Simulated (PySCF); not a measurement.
Isomers of C6H14OSi.

All values: PBE0/pcSseg-1 (PySCF) at GFN2-xTB geometries, gas phase, one conformer each.

(1) Rank by the highest Hirshfeld charge on any atom, highest value first.
A. `[CH3:1][CH:2]([CH3:3])[O:4][CH:5]1[CH2:6][SiH2:7][CH2:8]1` with C1–C2–O4–C5 -80°, C2–O4–C5–C6 -158°, O4–C5–C6–Si7 -138°, C5–C6–Si7–C8 12°, C6–Si7–C8–C5 -12°, O4–C5–C8–Si7 133°
B. `[SiH3:1][O:2][CH2:3][CH:4]1[CH2:5][CH2:6][CH2:7][CH2:8]1` with Si1–O2–C3–C4 156°, O2–C3–C4–C5 -60°, C3–C4–C5–C6 148°, C4–C5–C6–C7 -1°, C5–C6–C7–C8 -24°, C6–C7–C8–C4 39°
C. `[CH3:1][CH2:2][CH2:3][O:4][SiH2:5][CH:6]1[CH2:7][CH2:8]1` with C1–C2–C3–O4 -175°, C2–C3–O4–Si5 -67°, C3–O4–Si5–C6 -176°, O4–Si5–C6–C7 122°
D. `[CH3:1][C:2](=[O:3])[SiH2:4][C:5]([CH3:6])([CH3:7])[CH3:8]` with C1–C2–Si4–C5 106°
E. `[CH2:1]=[C:2]([CH3:3])[O:4][Si:5]([CH3:6])([CH3:7])[CH3:8]` with C1–C2–O4–Si5 5° (isopropenyloxytrimethylsilane)

(2) Rank by HOMO energy, lowest first.
A. `[SiH3:1][O:2][CH2:3][CH:4]1[CH2:5][CH2:6][CH2:7][CH2:8]1` with Si1–O2–C3–C4 156°, O2–C3–C4–C5 -60°, C3–C4–C5–C6 148°, C4–C5–C6–C7 -1°, C5–C6–C7–C8 -24°, C6–C7–C8–C4 39°
B. `[CH2:1]=[CH:2][O:3][SiH2:4][C:5]([CH3:6])([CH3:7])[CH3:8]` with C1–C2–O3–Si4 180°, C2–O3–Si4–C5 180°
C. `[CH3:1][CH2:2][CH2:3][O:4][SiH2:5][CH:6]1[CH2:7][CH2:8]1` with C1–C2–C3–O4 -175°, C2–C3–O4–Si5 -67°, C3–O4–Si5–C6 -176°, O4–Si5–C6–C7 122°
D. `[CH3:1][O:2][C@@H:3]1[CH2:4][CH2:5][C@@H:6]([CH3:7])[SiH2:8]1` with C1–O2–C3–C4 -70°, O2–C3–C4–C5 -155°, C3–C4–C5–C6 51°, C4–C5–C6–C7 -165°, C5–C6–Si8–C3 14°
E. `[CH3:1][O:2][CH2:3][SiH2:4][CH2:5][CH:6]1[CH2:7][CH2:8]1` with C1–O2–C3–Si4 178°, O2–C3–Si4–C5 56°, C3–Si4–C5–C6 59°, Si4–C5–C6–C7 -153°
F. `[CH2:1]=[C:2]([CH3:3])[O:4][Si:5]([CH3:6])([CH3:7])[CH3:8]` with C1–C2–O4–Si5 5°

(3) Rank by LUMO energy, highest first.
A. `[CH2:1]=[C:2]([CH3:3])[O:4][Si:5]([CH3:6])([CH3:7])[CH3:8]` with C1–C2–O4–Si5 5° (isopropenyloxytrimethylsilane)
B. `[CH2:1]=[CH:2][O:3][SiH2:4][C:5]([CH3:6])([CH3:7])[CH3:8]` with C1–C2–O3–Si4 180°, C2–O3–Si4–C5 180°
C. `[CH3:1][O:2][CH2:3][SiH2:4][CH2:5][CH:6]1[CH2:7][CH2:8]1` with C1–O2–C3–Si4 178°, O2–C3–Si4–C5 56°, C3–Si4–C5–C6 59°, Si4–C5–C6–C7 -153°
D. `[CH3:1][C:2](=[O:3])[SiH2:4][C:5]([CH3:6])([CH3:7])[CH3:8]` with C1–C2–Si4–C5 106°
E. `[SiH3:1][O:2][CH2:3][CH:4]1[CH2:5][CH2:6][CH2:7][CH2:8]1` with Si1–O2–C3–C4 156°, O2–C3–C4–C5 -60°, C3–C4–C5–C6 148°, C4–C5–C6–C7 -1°, C5–C6–C7–C8 -24°, C6–C7–C8–C4 39°

## Answers

(1) E (+0.468 e), C (+0.392 e), B (+0.382 e), A (+0.344 e), D (+0.321 e).

(2) A (-7.96 eV), C (-7.80 eV), E (-7.43 eV), D (-7.11 eV), B (-6.86 eV), F (-6.61 eV).

(3) C (1.28 eV), A (0.87 eV), B (0.66 eV), E (0.46 eV), D (-1.04 eV).

All values together:

```csv
SMILES,μ (D),HOMO (eV),LUMO (eV),lowest IAO charge (e),highest IAO charge (e),lowest Hirshfeld charge (e),highest Hirshfeld charge (e)
CO[C@@H]1CC[C@@H](C)[SiH2]1,1.39,-7.11,0.78,-0.409 (C),+0.737 (Si),-0.148 (O),+0.335 (Si)
CC(=O)[SiH2]C(C)(C)C,2.45,-6.67,-1.04,-0.474 (C),+0.657 (Si),-0.221 (O),+0.321 (Si)
CC(C)OC1C[SiH2]C1,1.05,-7.12,0.54,-0.566 (C),+0.726 (Si),-0.176 (C),+0.344 (Si)
C=C(C)O[Si](C)(C)C,0.34,-6.61,0.87,-0.741 (C),+1.273 (Si),-0.222 (C),+0.468 (Si)
C=CO[SiH2]C(C)(C)C,0.73,-6.86,0.66,-0.586 (O),+0.987 (Si),-0.183 (O),+0.397 (Si)
[SiH3]OCC1CCCC1,0.94,-7.96,0.46,-0.645 (O),+0.878 (Si),-0.207 (O),+0.382 (Si)
CCCO[SiH2]C1CC1,0.72,-7.80,0.73,-0.638 (O),+1.014 (Si),-0.221 (O),+0.392 (Si)
COC[SiH2]CC1CC1,1.18,-7.43,1.28,-0.529 (C),+0.770 (Si),-0.153 (C),+0.339 (Si)
```

Conformers: `[CH3:1][O:2][C@@H:3]1[CH2:4][CH2:5][C@@H:6]([CH3:7])[SiH2:8]1` with C1–O2–C3–C4 -70°, O2–C3–C4–C5 -155°, C3–C4–C5–C6 51°, C4–C5–C6–C7 -165°, C5–C6–Si8–C3 14°; `[CH3:1][C:2](=[O:3])[SiH2:4][C:5]([CH3:6])([CH3:7])[CH3:8]` with C1–C2–Si4–C5 106°; `[CH3:1][CH:2]([CH3:3])[O:4][CH:5]1[CH2:6][SiH2:7][CH2:8]1` with C1–C2–O4–C5 -80°, C2–O4–C5–C6 -158°, O4–C5–C6–Si7 -138°, C5–C6–Si7–C8 12°, C6–Si7–C8–C5 -12°, O4–C5–C8–Si7 133°; `[CH2:1]=[C:2]([CH3:3])[O:4][Si:5]([CH3:6])([CH3:7])[CH3:8]` with C1–C2–O4–Si5 5°; `[CH2:1]=[CH:2][O:3][SiH2:4][C:5]([CH3:6])([CH3:7])[CH3:8]` with C1–C2–O3–Si4 180°, C2–O3–Si4–C5 180°; `[SiH3:1][O:2][CH2:3][CH:4]1[CH2:5][CH2:6][CH2:7][CH2:8]1` with Si1–O2–C3–C4 156°, O2–C3–C4–C5 -60°, C3–C4–C5–C6 148°, C4–C5–C6–C7 -1°, C5–C6–C7–C8 -24°, C6–C7–C8–C4 39°; `[CH3:1][CH2:2][CH2:3][O:4][SiH2:5][CH:6]1[CH2:7][CH2:8]1` with C1–C2–C3–O4 -175°, C2–C3–O4–Si5 -67°, C3–O4–Si5–C6 -176°, O4–Si5–C6–C7 122°; `[CH3:1][O:2][CH2:3][SiH2:4][CH2:5][CH:6]1[CH2:7][CH2:8]1` with C1–O2–C3–Si4 178°, O2–C3–Si4–C5 56°, C3–Si4–C5–C6 59°, Si4–C5–C6–C7 -153°.

Run times: 8 timed runs behind this (PBE0/pcSseg-1 NMR shielding; inputs of 22 atoms) needed 30 s to 2.7 min of wall time each (median 56 s), on one thread of various Arm Neoverse and Intel Xeon processors (where recorded). Some hosts were shared, so the times are rough.
